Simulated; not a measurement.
Q: Species: At. Configuration: [Xe] 4f14 5d10 6s1.5 6p5 6d0.5 (fractional occupations, a model configuration). All-electron calculation, scalar-relativistic Kohn-Sham, B86b exchange with PBE correlation, spin-polarised, spherical densities, point nucleus; open shells are filled with parallel spins first (spin-orbit coupling, left out, can overturn this in heavy ions). Program: a radial shooting solver on a logarithmic mesh with Libxc functionals. Some entries of the table are withheld. Estimate them.

orbital,occ.,eigenvalue (eV),<r^2> (bohr^2)
1s up,1,-95956.00,0.0003247
1s down,1,-95955.96,0.0003247
2s up,1,-17398.43,0.004905
2s down,1,-17398.41,0.004905
2p up,3,-14791.92,0.004236
2p down,3,-14791.89,0.004236
3s up,1,-4247.836,0.03148
3s down,1,-4247.813,0.03148
3p up,3,-3508.639,0.03293
3p down,3,-3508.614,0.03293
3d up,5,-2790.750,0.02731
3d down,5,-2790.727,0.02731
4s up,1,-1003.397,0.1488
4s down,1,-1003.358,0.1488
4p up,3,-761.4144,0.1713
4p down,3,-761.3725,0.1713
4d up,5,-492.4302,0.1903
4d down,5,-492.3824,0.1903
4f up,7,-198.1951,0.2071
4f down,7,-198.1425,0.2071
5s up,1,-190.2338,0.6955
5s down,1,-190.1309,0.6953
5p up,3,-120.5276,0.9011
5p down,3,-120.4124,0.8996
5d up,5,(1),1.446
5d down,5,(2),1.433
6s up,1,-22.8740,4.192
6s down,0.5,-21.9434,4.189
6p up,3,-9.6917,(3)
6p down,2,-8.7699,(4)
7s up,0,-1.9790,44.46
7p up,0,-0.8153,130.5
6d up,0.5,-0.4483,146.1

A: 
(1) 5d up eigenvalue (eV): -43.3109
(2) 5d down eigenvalue (eV): -43.0478
(3) 6p up <r^2> (bohr^2): 7.231
(4) 6p down <r^2> (bohr^2): 7.422

Time and hardware: the run behind this took 0.62 s (wall time) on one thread of Arm Neoverse N1. The host was shared with other jobs.
